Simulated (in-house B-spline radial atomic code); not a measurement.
# Binding energies in Bk⁵⁺

NIST's tabulated ground configuration is [Rn] 5f6; each binding energy is the energy of the ion with one electron taken from that subshell, relaxed, less that of the parent. Computed with a B-spline radial code for spherical atoms: Dirac-Hartree-Fock, average of configuration, Fermi nucleus of rms radius 5.81532 fm. Energies include first-order Breit, QED and recoil terms.

```
subshell  X-ray name  binding energy (eV)   -ε (eV)  relaxation (eV)
      1s           K               131623  132619.9            108.5
      2s          L1              25341.2   25532.5             64.4
   2p1/2          L2              24445.1   24643.6             70.7
   2p3/2          L3              19509.3   19642.4             63.4
      3s          M1               6629.8    6693.4             36.2
   3p1/2          M2               6223.3    6288.1             38.0
   3p3/2          M3               5060.9    5108.8             34.0
   3d3/2          M4               4430.9    4478.8             38.0
   3d5/2          M5               4205.2    4248.8             36.7
      4s          N1               1830.6    1854.2             16.7
   4d3/2          N4               1034.8    1051.7             15.3
   4d5/2          N5                978.2     993.8             14.7
      5s          O1                479.5     487.5              6.4
   5p1/2          O2                401.9     409.4              6.1
   5p3/2          O3                323.7     329.3              5.0
   5d3/2          O4                206.8     211.3              4.4
   5d5/2          O5                194.9     199.0              4.1
      6s          P1                123.6     125.0              1.1
   6p1/2          P2                96.64     97.85             0.94
   6p3/2          P3                81.02     81.73             0.63
      5f           -                70.61     72.71             2.28
```

Relaxation = -ε minus the binding energy without Breit, QED and recoil terms.

Emission lines follow as differences of binding energies, with λ = 12398.42 eV·Å / E:

| line | holes | energy (eV) | wavelength (Å) |
| --- | --- | --- | --- |
| K-L3 | 1s → 2p3/2 | 112113.7 | 0.11059 |
| K-L2 | 1s → 2p1/2 | 107177.9 | 0.11568 |
| K-M3 | 1s → 3p3/2 | 126562.1 | 0.097963 |
| L3-M5 | 2p3/2 → 3d5/2 | 15304.1 | 0.81014 |
| L2-M4 | 2p1/2 → 3d3/2 | 20014.2 | 0.61948 |
| L1-M3 | 2s → 3p3/2 | 20280.3 | 0.61135 |
| L3-M1 | 2p3/2 → 3s | 12879.5 | 0.96265 |
| L2-N4 | 2p1/2 → 4d3/2 | 23410.3 | 0.52961 |

**Question.** What screening constant σ does Moseley's law, E = (3/4)·13.6057 eV·(Z - σ)², need for K-L3?

**Answer.** σ = -7.82.

Moseley's non-relativistic formula needs a falling, then negative, screening constant for heavy elements, because relativity binds the 1s electron more strongly than the formula allows.

**Question.** What does it cost to remove both a 5f and a 6p3/2 electron?

**Answer.** 167.05 eV, which is 15.43 eV more than the two single binding energies together.

**Question.** What does it cost to remove both a 3d5/2 and a 5s electron?

**Answer.** 4716.6 eV, which is 31.95 eV more than the two single binding energies together.

**Question.** What does it cost to remove both a 1s and a 3p3/2 electron?

**Answer.** 136850 eV, which is 162.4 eV more than the two single binding energies together.

Run times: 38 timed runs behind this needed 1.5 to 2 s of wall time each (median 1.7 s), on one thread (processor not recorded).
